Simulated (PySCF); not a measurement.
Isomers of C7H16N2, mass 128.131 u with the commonest isotopes. Theory: PBE0/pcSseg-1 in PySCF (dipole) on a GFN2-xTB geometry, gas phase. One conformer each, none proved a minimum here; rigid rotors.

Question: Order these by out-of-plane moment Σ m c² = (Ia + Ib − Ic)/2, largest first.
A. `[CH3:1][NH:2][CH2:3][C@H:4]([NH2:5])[CH:6]1[CH2:7][CH2:8][CH2:9]1` with C1–N2–C3–C4 180°, N2–C3–C4–N5 -173°, C3–C4–N5–H -60° and 59°, C3–C4–C6–C7 175°, C4–C6–C7–C8 -133°, C6–C7–C8–C9 10°, C7–C8–C9–C6 -10°, C4–C6–C9–C8 131°
B. `[CH3:1][CH:2]([CH3:3])[NH:4][N:5]1[CH2:6][CH2:7][CH2:8][CH2:9]1` with C1–C2–N4–N5 169°, C2–N4–N5–C6 -137°, N4–N5–C6–C7 -95°, N5–C6–C7–C8 -10°, C6–C7–C8–C9 -12°, C7–C8–C9–N5 31°
C. `[CH3:1][CH2:2][CH2:3][N:4]1[NH:5][CH2:6][CH2:7][C@H:8]1[CH3:9]` with C1–C2–C3–N4 -65°, C2–C3–N4–N5 -67°, C3–N4–N5–C6 -102°, N4–N5–C6–C7 -36°, N5–C6–C7–C8 33°, C6–C7–C8–C9 -139°
D. `[CH3:1][C@H:2]1[CH2:3][CH2:4][CH2:5][N:6]([CH3:7])[N:8]1[CH3:9]` with C1–C2–C3–C4 -178°, C2–C3–C4–C5 -54°, C3–C4–C5–N6 54°, C4–C5–N6–C7 79°
E. `[CH3:1][CH2:2][N:3]1[CH2:4][CH2:5][CH2:6][C@H:7]([CH3:8])[NH:9]1` with C1–C2–N3–C4 -171°, C2–N3–C4–C5 174°, N3–C4–C5–C6 57°, C4–C5–C6–C7 -52°, C5–C6–C7–C8 176°

Answer: D (79.14 u·Å²), A (49.74 u·Å²), B (45.52 u·Å²), C (44.80 u·Å²), E (23.06 u·Å²).

Question: Order these by rotational constant B, smallest first.
A. `[CH3:1][CH2:2][N:3]1[CH2:4][CH2:5][CH2:6][C@H:7]([CH3:8])[NH:9]1` with C1–C2–N3–C4 -171°, C2–N3–C4–C5 174°, N3–C4–C5–C6 57°, C4–C5–C6–C7 -52°, C5–C6–C7–C8 176°
B. `[CH3:1][CH:2]([CH3:3])[NH:4][N:5]1[CH2:6][CH2:7][CH2:8][CH2:9]1` with C1–C2–N4–N5 169°, C2–N4–N5–C6 -137°, N4–N5–C6–C7 -95°, N5–C6–C7–C8 -10°, C6–C7–C8–C9 -12°, C7–C8–C9–N5 31°
C. `[CH3:1][CH2:2][CH2:3][N:4]1[NH:5][CH2:6][CH2:7][C@H:8]1[CH3:9]` with C1–C2–C3–N4 -65°, C2–C3–N4–N5 -67°, C3–N4–N5–C6 -102°, N4–N5–C6–C7 -36°, N5–C6–C7–C8 33°, C6–C7–C8–C9 -139°
D. `[CH3:1][NH:2][CH2:3][C@H:4]([NH2:5])[CH:6]1[CH2:7][CH2:8][CH2:9]1` with C1–N2–C3–C4 180°, N2–C3–C4–N5 -173°, C3–C4–N5–H -60° and 59°, C3–C4–C6–C7 175°, C4–C6–C7–C8 -133°, C6–C7–C8–C9 10°, C7–C8–C9–C6 -10°, C4–C6–C9–C8 131°
E. `[CH3:1][C@H:2]1[CH2:3][CH2:4][CH2:5][N:6]([CH3:7])[N:8]1[CH3:9]` with C1–C2–C3–C4 -178°, C2–C3–C4–C5 -54°, C3–C4–C5–N6 54°, C4–C5–N6–C7 79°

Answer: D (901.7 MHz), B (934.1 MHz), C (1134 MHz), A (1277 MHz), E (1550 MHz).

Question: Order these by rotational constant C, smallest first.
A. `[CH3:1][C@H:2]1[CH2:3][CH2:4][CH2:5][N:6]([CH3:7])[N:8]1[CH3:9]` with C1–C2–C3–C4 -178°, C2–C3–C4–C5 -54°, C3–C4–C5–N6 54°, C4–C5–N6–C7 79°
B. `[CH3:1][CH2:2][CH2:3][N:4]1[NH:5][CH2:6][CH2:7][C@H:8]1[CH3:9]` with C1–C2–C3–N4 -65°, C2–C3–N4–N5 -67°, C3–N4–N5–C6 -102°, N4–N5–C6–C7 -36°, N5–C6–C7–C8 33°, C6–C7–C8–C9 -139°
C. `[CH3:1][CH:2]([CH3:3])[NH:4][N:5]1[CH2:6][CH2:7][CH2:8][CH2:9]1` with C1–C2–N4–N5 169°, C2–N4–N5–C6 -137°, N4–N5–C6–C7 -95°, N5–C6–C7–C8 -10°, C6–C7–C8–C9 -12°, C7–C8–C9–N5 31°
D. `[CH3:1][CH2:2][N:3]1[CH2:4][CH2:5][CH2:6][C@H:7]([CH3:8])[NH:9]1` with C1–C2–N3–C4 -171°, C2–N3–C4–C5 174°, N3–C4–C5–C6 57°, C4–C5–C6–C7 -52°, C5–C6–C7–C8 176°
E. `[CH3:1][NH:2][CH2:3][C@H:4]([NH2:5])[CH:6]1[CH2:7][CH2:8][CH2:9]1` with C1–N2–C3–C4 180°, N2–C3–C4–N5 -173°, C3–C4–N5–H -60° and 59°, C3–C4–C6–C7 175°, C4–C6–C7–C8 -133°, C6–C7–C8–C9 10°, C7–C8–C9–C6 -10°, C4–C6–C9–C8 131°

Answer: E (787.1 MHz), C (839.7 MHz), D (893.9 MHz), B (915.3 MHz), A (1245 MHz).

```
           SMILES  point group  Ia (u·Å²)  Ib (u·Å²)  Ic (u·Å²)      κ  μa (D)  μb (D)  μc (D)
CNC[C@H](N)C1CCC1           C1     181.08     560.50     642.09  -0.89    1.90    0.63    0.43
CCN1CCC[C@H](C)N1           C1     215.74     395.77     565.39  -0.47    0.67    0.95    0.80
C[C@H]1CCCN(C)N1C           C1     238.14     325.99     405.86  -0.30    0.18    1.14    0.02
  CCCN1NCC[C@H]1C           C1     196.13     445.61     552.14  -0.74    1.68    0.04    0.32
    CC(C)NN1CCCC1           C1     151.88     541.01     601.84  -0.92    0.46    0.74    0.79
```

Timing: 5 timed runs behind this (PBE0/pcSseg-1 NMR shielding; inputs of 25 atoms) took 52 s to 3.1 min of wall time each (median 68 s), on one thread (processor not recorded).
